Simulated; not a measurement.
The numbers below are computed, except where a source is named.
Species: Sg+. Configuration: [Rn] 5f12 6d2 7s1 7p4 (not the ground configuration). Code: a radial shooting solver on a logarithmic mesh with Libxc functionals. Model: Dirac Kohn-Sham, PBE, spin-unpolarised, spherical densities, point nucleus; open shells fill j = l - 1/2 first.

Radial electron density D(r) = 4 pi r^2 rho(r):

r (bohr),D(r) (e/bohr)
0.001701,91.17
0.001997,104.8
0.002343,119.1
0.002728,132.9
0.003201,147.1
0.003756,160.1
0.004408,170.9
0.005173,178.6
0.006071,182.3
0.007124,181.7
0.00836,176.9
0.009811,169.2
0.01151,161.0
0.01351,155.5
0.01586,155.7
0.01861,163.5
0.02183,178.3
0.02562,195.8
0.03007,209.1
0.03529,211.9
0.04141,202.1
0.04859,185.8
0.05702,174.9
0.06692,179.2
0.0779,196.1
0.09142,212.0
0.1073,207.6
0.1259,180.7
0.1477,151.5
0.1734,143.7
0.2035,156.4
0.2388,162.8
0.2802,141.7
0.3288,102.6
0.3859,72.33
0.4528,62.70
0.5314,62.52
0.6236,57.77
0.7318,46.76
0.8588,35.00
1.008,25.53
1.183,17.91
1.388,11.60
1.629,7.012
1.911,4.427
2.225,3.330
2.611,2.740
3.064,2.142
3.596,1.433
4.22,0.7846
4.952,0.3454
5.811,0.1206
6.819,0.03218
8.002,0.006212
9.391,0.0008242

D(r) has 5 maxima, at r = 0.00642, 0.0336, 0.0967, 0.231, 0.515 bohr, and minima at 0.0146, 0.0594, 0.168, 0.475 bohr, inside which lie 2.18, 10.66, 30.36, 64.34 electrons.

Timing: the calculation behind this took 0.26 s (wall time) on one thread (processor not recorded).
